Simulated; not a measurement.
Species: Lu3+. Configuration: [Kr] 4d10 4f14 5s2 5p5 6p1 (not the ground configuration). Method: scalar-relativistic Kohn-Sham, LDA (Slater exchange, Perdew-Zunger correlation), spin-unpolarised, spherical densities, finite nucleus; Fermi nuclear charge, rms radius 5.37 fm; computed with a radial shooting solver on a logarithmic mesh with Libxc functionals.

Local quantities along the radius. ELF = 1/(1 + alpha^2) is the electron localisation function; alpha = (tau - tau_W)/tau_unif compares the Pauli kinetic energy density with that of the uniform gas. tau is taken from the large components.

```
   r/bohr * ELF (the largest magnitude, 0.999, reaches the edge; | marks zero)
0.0008258 |                                                      *
 0.001119 |                                                      *
 0.001517 |                                                      *
 0.002056 |                                                      *
 0.002786 |                                                      *
 0.003776 |                                                      *
 0.005117 |                                                      *
 0.006935 |                                                      *
 0.009399 |                                                     *
  0.01274 |                                                  *
  0.01726 |                                      *
   0.0234 |                     *
  0.03171 |                  *
  0.04297 |                                *
  0.05824 |                                        *
  0.07893 |                               *
   0.1078 |                  *
   0.1461 |                                *
   0.1981 |                                      *
   0.2684 |                 *
   0.3638 |                       *
    0.493 |                                      *
   0.6682 |                            *
   0.9056 |                  *
    1.227 |                           *
    1.663 |                      *
    2.254 |  *
    3.055 |  *
     4.14 |         *
    5.611 | *
    7.605 *
```

On this mesh the ELF has minima near r = 0.027, 0.11, 0.31, 0.91, 2.6 bohr, which separate the shells, and maxima near 0.058 (0.74), 0.20 (0.72), 0.49 (0.71), 1.4 (0.53), 4.1 (0.18).

Time and hardware: the calculation behind this took 0.21 s of wall time on one thread (processor not recorded).
